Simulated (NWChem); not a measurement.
Molecule: Ga2H4Cl2; SMILES of its parts [Cl][GaH2].[Cl][GaH2]

```xyz
8

Ga     0.0000    -1.6924     0.0000
Ga     0.0000     1.6924     0.0000
Cl     1.6971     0.0000     0.0000
H      0.0000    -2.3010     1.4419
H      0.0000    -2.3010    -1.4419
Cl    -1.6971     0.0000     0.0000
H      0.0000     2.3010     1.4419
H      0.0000     2.3010    -1.4419
```
Atoms are numbered in this order, from 1.

Results from NWChem. All runs use the structure optimised with PBE-D3(BJ)/def2-SVP.

Question: Estimate the computed values for CAM-B3LYP/pcseg-2. Quantities: highest occupied level (eV); orbital gap (eV).

Answer: 
- highest occupied level (eV): -9.83
- orbital gap (eV): 9.63
